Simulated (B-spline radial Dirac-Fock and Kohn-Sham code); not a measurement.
# Elastic scattering of 142 eV electrons by the Rf atom

Calculated with an atomic code on a B-spline grid, using relativistic (Dirac) partial waves in the static field of the Dirac-Fock atom with Furness-McCarthy exchange, without polarisation or absorption potentials. Below a few hundred eV the neglected polarisation potential matters, most of all at small angles.

Input file task.json (cfg lists n, l and occupation; rrms is the nuclear radius in fm):

```json
{"items": [{
  "Z": 104,
  "q": 0,
  "cfg": [[1, 0, 2], [2, 0, 2], [2, 1, 6], [3, 0, 2], [3, 1, 6], [3, 2, 10], [4, 0, 2], [4, 1, 6], [4, 2, 10], [4, 3, 14], [5, 0, 2], [5, 1, 6], [5, 2, 10], [5, 3, 14], [6, 0, 2], [6, 1, 6], [6, 2, 2], [7, 0, 2]],
  "A": 267,
  "rrms": 5.9532,
  "do": "elastic",
  "energies": [[142.0, 0]],
  "theta": [5, 10, 15, 20, 25, 30, 35, 40, 45, 50, 55, 60, 65, 70, 75, 80, 85, 90, 95, 100, 105, 110, 115, 120, 125, 130, 135, 140, 145, 150, 155, 160, 165, 170, 175]
}]}
```

Launch: `python xray2_run.py task.json out`

| θ (°) | dσ/dΩ (a₀²/sr) | Sherman function |
| --- | --- | --- |
| 5 | 105 | 0.005 |
| 10 | 58.9 | 0.010 |
| 15 | 25.2 | 0.017 |
| 20 | 8.71 | 0.013 |
| 25 | 2.30 | -0.045 |
| 30 | 0.394 | -0.441 |
| 35 | 0.388 | -0.288 |
| 40 | 0.995 | 0.025 |
| 45 | 1.50 | 0.115 |
| 50 | 1.57 | 0.175 |
| 55 | 1.21 | 0.251 |
| 60 | 0.657 | 0.390 |
| 65 | 0.200 | 0.742 |
| 70 | 0.0534 | 0.180 |
| 75 | 0.252 | -0.508 |
| 80 | 0.653 | -0.363 |
| 85 | 1.03 | -0.294 |
| 90 | 1.18 | -0.268 |
| 95 | 1.05 | -0.272 |
| 100 | 0.732 | -0.301 |
| 105 | 0.416 | -0.320 |
| 110 | 0.292 | -0.130 |
| 115 | 0.439 | 0.119 |
| 120 | 0.780 | 0.162 |
| 125 | 1.12 | 0.157 |
| 130 | 1.23 | 0.156 |
| 135 | 1.03 | 0.171 |
| 140 | 0.578 | 0.219 |
| 145 | 0.147 | 0.374 |
| 150 | 0.0776 | -0.329 |
| 155 | 0.643 | -0.153 |
| 160 | 1.91 | -0.077 |
| 165 | 3.67 | -0.044 |
| 170 | 5.50 | -0.025 |
| 175 | 6.88 | -0.011 |

The total elastic cross section is 26.9 a₀², the first transport cross section 11.9 a₀² and the second, weighted with (3/2) sin²θ, 10.2 a₀². The mean deflection is ⟨1 − cos θ⟩ = 0.443, and 22 % of the collisions scatter beyond 90°.

On this grid of angles the cross section has minima near 35°, 70°, 110°, 150°, from interference among the few low partial waves with large phase shifts.
